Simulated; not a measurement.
A set of 12 reactions (group exchange), with CCSD(T)/CBS values in kJ/mol:

| reaction | ΔE |
| --- | --- |
| `CC[SiH](F)[AlH2]` + BH₃ → `B[SiH](F)CC` + `[AlH3]` | 11.2 |
| `CNC(N)O` + GeH₄ → `N[CH](O)[GeH3]` + CH₃NH₂ | 30.3 |
| `C[SiH2][O][GeH3]` + `F[SiH](F)Cl` → `F[Si](F)(Cl)[GeH3]` + `C[SiH2]O` | 28.8 |
| `N[SiH](N)F` + `CC(=N)CF` → `N[Si](N)(F)CF` + `CC=N` | 4.7 |
| `CBCO` + `BCl` → `OCBCl` + `BC` | -3.7 |
| `B/C=C(\F)C=C` + `C1[O][GeH2][O]1` → `[BH2][GeH]1[O]C[O]1` + `C=CC(=C)F` | 42.5 |
| `[Cl][SnH]([Cl])[SeH]` + `CC(O)F` → `CC(O)(F)[SeH]` + `[Cl][SnH2][Cl]` | 128.3 |
| `OC(F)([SiH3])[SeH]` + `[NH2][GeH2][F]` → `[NH2][GeH]([F])[SiH3]` + `OC(F)[SeH]` | -42.3 |
| `FC#C[SeH]` + `F[SiH3]` → `F[SiH2][SeH]` + `C#CF` | -116.8 |
| `C[N]([GeH3])BF` + `F[SiH3]` → `F[SiH2][GeH3]` + `CNBF` | -6.5 |
| `FCBr` + `[InH3]` → `F[CH2][InH2]` + HBr | -18.6 |
| `C[SiH2]Br` + CH₃OH → `OC[SiH2]Br` + CH₄ | 10.2 |

Gas-phase electronic energies from the program, PBE0-D4/def2-TZVP geometries. CCSD(T)/CBS adds triple-zeta CCSD(T) − MP2 to the extrapolated MP2 energy (def2 sets, frozen cores). This one scheme is used for every species. Functionals use def2-TZVPP. B3LYP here is the variant with VWN-RPA as its local correlation; programs differ in this. def2 core potentials past Kr. For Br, Ge, In, Se, Sn outer-core shells are correlated without core-valence functions, which leaves a few kJ/mol of doubt a bond. Scalar relativity is left out up to krypton. Each species was taken in one conformer, which may not be the lowest.

**Question.** Give the mean, mean absolute and largest difference (level minus CCSD(T)/CBS, kJ/mol) for: PBE-D4, B3LYP-D4, ωB97X-V, PBE, B3LYP, HF/def2-TZVPP, MP2/def2-TZVPP, SCS-MP2/def2-TZVPP, HF/def2-QZVPP, MP2/def2-QZVPP, SCS-MP2/def2-QZVPP, HF/CBS(def2), MP2/CBS(def2), CCSD/CBS(def2). (Best estimate.)

**Answer.** The calculation gave: 
| level | mean | mean absolute | largest |
| --- | --- | --- | --- |
| PBE-D4 | -3.9 | 7.7 | -21.1 |
| B3LYP-D4 | -0.3 | 3.9 | 7.6 |
| ωB97X-V | 0.7 | 3.7 | -9.3 |
| PBE | -4.0 | 7.8 | -23.3 |
| B3LYP | -0.4 | 4.3 | -12.9 |
| HF/def2-TZVPP | 7.1 | 8.8 | 27.9 |
| MP2/def2-TZVPP | 3.8 | 4.7 | 11.8 |
| SCS-MP2/def2-TZVPP | 4.8 | 5.8 | 16.1 |
| HF/def2-QZVPP | 7.6 | 9.1 | 29.8 |
| MP2/def2-QZVPP | 3.0 | 3.2 | 9.0 |
| SCS-MP2/def2-QZVPP | 4.1 | 4.2 | 13.9 |
| HF/CBS(def2) | 7.7 | 9.2 | 30.0 |
| MP2/CBS(def2) | 2.1 | 2.9 | 7.2 |
| CCSD/CBS(def2) | 0.1 | 1.3 | 3.1 |

The largest T1 diagnostic in the set is 0.014, for `[InH3]` (customary mark 0.02).

CCSD(T)/CBS is a level of theory with its own doubt, and the functionals carry their triple-zeta basis error, so these figures describe this set and don't rank the functionals.

Wall-clock times of runs on species here (2 to 13 atoms): PBE-D4/def2-TZVPP single point (47 runs), 0.3 to 11 s each; B3LYP-D4/def2-TZVPP single point (47 runs), 0.4 to 18 s each; wB97X-V/def2-TZVPP single point (47 runs), 0.75 to 29 s each; MP2/def2-QZVPP single point (33 runs), 4.9 to 75 s each; PBE0-D4/def2-TZVP relaxation (47 runs), 0.85 s to 2.9 min each; PBE0-D4/def2-TZVP vibrational analysis (39 runs), 1.7 s to 5.9 min each. They ran on 2 to 4 threads of various AMD EPYC, Arm Neoverse and Intel Xeon processors (where recorded). Some hosts were shared, and the program was a development build.
